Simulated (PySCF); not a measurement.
All values below come from PBE0-D4/def2-TZVP run with PySCF 2.14.0. All species are isolated molecules in the gas phase. One relaxed conformer stands for a flexible species; it need not be the lowest. Delta-SCF ions had no search for a lower state. Excitations are Tamm–Dancoff values on a coarser integration grid. The basis has no diffuse functions, so Rydberg states are missing or too high.

Reference species (SMILES): `Cl[SiH3]` (neutral, multiplicity 1).

vertical ionisation energy (Delta-SCF): 11.46 eV
S1–T1 gap (TDA): 0.44 eV
S1 excitation (TDA): 7.40 eV
HOMO–LUMO gap: 8.95 eV

After one change: the vertical ionisation energy (Delta-SCF) falls by 2.19 eV; the S1–T1 gap (TDA) increases by 0.32 eV; the S1 excitation (TDA) falls by 3.80 eV; the HOMO–LUMO gap falls by 3.26 eV.

**Question.** Which change was made? The new species is one of these.
A) `CC(=O)[SiH2]Cl` (O–C–Si–Cl torsion 180°)
B) `CN[SiH2]Cl` (C–N–Si–Cl torsion 69°)
C) `S=C[SiH2]Cl` (S–C–Si–Cl torsion 180°)
D) `CC[SiH2]Cl` (C–C–Si–Cl torsion 61°)

**Answer.** A, `CC(=O)[SiH2]Cl` (O–C–Si–Cl torsion 180°)
